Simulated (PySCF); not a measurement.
## Energy profile

The step: CH₆Si ([CH3][SiH3]) + C₂H₂ (C#C) → C₃H₈Si (C=CC[SiH3]); bonds formed: C2–C7, C6–H10; bonds broken: C2–H10 (atoms numbered as in the saddle structure below).

Si1  (-0.860, 0.446, 0.902)
C2  (-0.086, -1.088, 0.011)
H3  (-1.931, 1.224, 0.206)
H4  (-1.756, -0.443, 1.779)
H5  (-0.082, 1.106, 1.991)
C6  (0.527, 1.181, -0.593)
C7  (1.062, 0.020, -0.955)
H8  (0.288, -1.962, 0.563)
H9  (-0.657, -1.440, -0.845)
H10  (1.202, -0.708, -0.036)
H11  (0.696, 2.058, -1.220)
H12  (1.596, -0.393, -1.804)
(Å)

Electronic energies by CCSD(T) at an estimated basis limit (MP2 extrapolated from triple and quadruple zeta, plus CCSD(T) − MP2 in triple zeta), on PBE0-D4/def2-TZVP structures; C$_{3}$H$_{8}$Si, singlet; no counterpoise correction. Program: PySCF 2.14 with density fitting (its default auxiliary sets; JK sets also for MP2 and CCSD(T)). Basis: def2-TZVPP and def2-QZVPP. Cores are frozen in the correlated methods. Extrapolation: Hartree–Fock as exp(−7.88 √X), correlation as X^−2.97.

Give the profile in kJ/mol, counted from the separated reactants. (An estimate is asked for; the value comes from the calculation.)

By the calculation:
```json
{"point": "separated: CH$_{6}$Si (linked as [CH3][SiH3]; Si1, C2, H3, H4, H5, H8, H9, H10; singlet) + C$_{2}$H$_{2}$ (linked as [CH][CH]; C6, C7, H11, H12; singlet)", "kJ/mol": "0.0"}
{"point": "start structure", "kJ/mol": "-6.0"}
{"point": "saddle", "kJ/mol": "322.1"}
{"point": "end structure", "kJ/mol": "-144.0"}
```

T1 diagnostic: at most 0.017.

For scale, one of the runs: CCSD(T)/def2-TZVPP, 247 basis functions, launched by `OMP_NUM_THREADS=4 python run.py`. The run took 17 min on 4 CPU threads of an Arm Neoverse V2 (shared host), with 4.7 GiB of host memory at its peak.
